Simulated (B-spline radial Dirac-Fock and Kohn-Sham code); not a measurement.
**Magnetic form factor of the 5d shell of Lr²⁸⁺**

System: the Lr²⁸⁺ ion, [Xe] 4f14 5d7.

Input file task.json (cfg lists n, l and occupation; rrms is the nuclear radius in fm):

```json
{"items": [{
  "Z": 103,
  "q": 28,
  "cfg": [[1, 0, 2], [2, 0, 2], [2, 1, 6], [3, 0, 2], [3, 1, 6], [3, 2, 10], [4, 0, 2], [4, 1, 6], [4, 2, 10], [4, 3, 14], [5, 0, 2], [5, 1, 6], [5, 2, 7]],
  "A": 266,
  "rrms": 5.9465,
  "do": ["scatter"],
  "s": [0.0, 0.05, 0.1, 0.15, 0.2, 0.25, 0.3, 0.35, 0.4, 0.45, 0.5, 0.6, 0.7, 0.8, 0.9, 1.0, 1.1, 1.2, 1.4, 1.6, 1.8, 2.0, 2.5, 3.0, 3.5, 4.0, 5.0, 6.0],
  "pz": [0, 0.1, 0.2, 0.3, 0.4, 0.5, 0.6, 0.8, 1.0, 1.2, 1.4, 1.6, 1.8, 2.0, 2.5, 3.0, 4.0, 5.0, 7.0, 10.0, 15.0, 20.0, 30.0, 40.0, 60.0, 100.0],
  "hv_scatter": [5000, 8047.8, 10000, 17479.3, 30000, 50000, 200000, 500000]
}]}
```

Command: `python xray_run.py task.json out`

The computed values come from an atomic code on a B-spline grid: configuration-average Dirac-Fock orbitals. ⟨j_K⟩ is the integral of the 5d radial density with the spherical Bessel function j_K(4πsr), s = sin θ/λ.

```csv
s (Å⁻¹),⟨j0⟩,⟨j2⟩,⟨j4⟩
0,1.0000,0.0000,0.0000
0.05,0.9919,0.0032,0.0000
0.1,0.9679,0.0128,0.0001
0.15,0.9290,0.0280,0.0003
0.2,0.8768,0.0481,0.0008
0.25,0.8131,0.0720,0.0020
0.3,0.7406,0.0983,0.0039
0.35,0.6617,0.1256,0.0069
0.4,0.5792,0.1525,0.0112
0.45,0.4957,0.1776,0.0168
0.5,0.4138,0.1999,0.0238
0.6,0.2631,0.2319,0.0416
0.7,0.1402,0.2440,0.0633
0.8,0.0515,0.2359,0.0862
0.9,-0.0029,0.2108,0.1072
1,-0.0275,0.1743,0.1236
1.1,-0.0298,0.1326,0.1332
1.2,-0.0179,0.0914,0.1352
1.4,0.0207,0.0263,0.1184
1.6,0.0496,-0.0057,0.0841
```

Radial moments of the shell: ⟨r²⟩ = 0.4413, ⟨r⁴⟩ = 0.2712, ⟨r⁶⟩ = 0.2127 in powers of bohr.
